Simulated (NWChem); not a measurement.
|  | SMILES | formula | geometry optimised at |
|---|---|---|---|
| A | [CH3][Ga]([F])[CH3] | C2H6FGa | PBE-D3(BJ)/def2-SVP |
| B | N[SiH]1COC1 | C2H7NOSi | PBE0/def2-SVP |
| C | C/C(F)=C(\F)Cl | C3H3ClF2 | PBE0/def2-SVP |
| D | CO[Si@H](N)O | CH7NO2Si | PBE-D3(BJ)/def2-SVP |

Q: Rank by dipole moment, lowest first, as NWChem gives it at BLYP/6-31G*. Flexible species stand in one conformer each, which need not be the lowest.

A: D (1.20 D), C (1.70 D), A (2.53 D), B (2.90 D)
